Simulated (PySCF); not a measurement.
Geometry (Å), atoms numbered from 1 in this order:
```xyz
17

C    -0.4105   -1.1316   -0.6540
B    -0.6659    0.0796    0.2455
B     1.4718    0.2727   -1.4952
B     0.6379    1.2035   -0.2263
B     1.0198   -0.4639    0.0657
C     0.6884   -1.0336   -1.5469
H    -0.8286   -2.1178   -0.4319
Si   -1.8361    0.1795    1.8740
H    -2.5374    1.5006    1.9626
H    -1.0605    0.0003    3.1424
H    -2.8860   -0.8892    1.8373
H     2.5489    0.5200   -1.9593
H     0.9864    2.2071    0.3257
H     1.7285   -0.9686    0.8867
H     1.1004   -1.9462   -1.9878
H    -0.6982    1.2264   -0.4165
H     0.7125    1.3606   -1.5615
```

Geometry: PBE0-D3(BJ)/def2-SVP; GIAO absolute shieldings from PySCF 2.14.0 with density-fitted response routines, gas phase, non-relativistic, averaged over equivalent atoms.

At KT2/pcSseg-1 (176 basis functions, 32 s wall time on 1 thread of an Arm Neoverse V1, shared host):
| atoms | σ (ppm) |
| --- | --- |
| C1 | 59.0 |
| C6 | 62.1 |
| B3 | 105.7 |
| B4 | 106.2 |
| B2 | 109.1 |
| B5 | 159.2 |
| H15 | 24.61 |
| H7 | 24.65 |
| H12 | 27.15 |
| H13 | 27.25 |
| H9/H10/H11 | 27.43 |
| H14 | 31.91 |
| H16 | 33.26 |
| H17 | 33.26 |
| Si8 | 465.2 |

Task: What do these become at PBE0/pcSseg-1?

Result: 
```csv
atoms,σ at PBE0/pcSseg-1,change
C1,51.0,-8.0
C6,54.3,-7.8
B3,103.7,-2.0
B4,104.1,-2.1
B2,107.3,-1.8
B5,159.1,-0.1
H15,24.59,-0.02
H7,24.61,-0.04
H12,27.18,+0.03
H13,27.33,+0.08
H9/H10/H11,27.51,+0.08
H14,32.04,+0.13
H16,33.62,+0.36
H17,33.54,+0.28
Si8,452.6,-12.6
```

The largest change is at Si8 (silicon bonded to B, 3 H). Cost: 176 basis functions, 29 s wall time on 1 thread of an Arm Neoverse V1, shared host.

A carbon bonded to boron is broadened by the quadrupolar boron nucleus and is often missing from a measured spectrum.
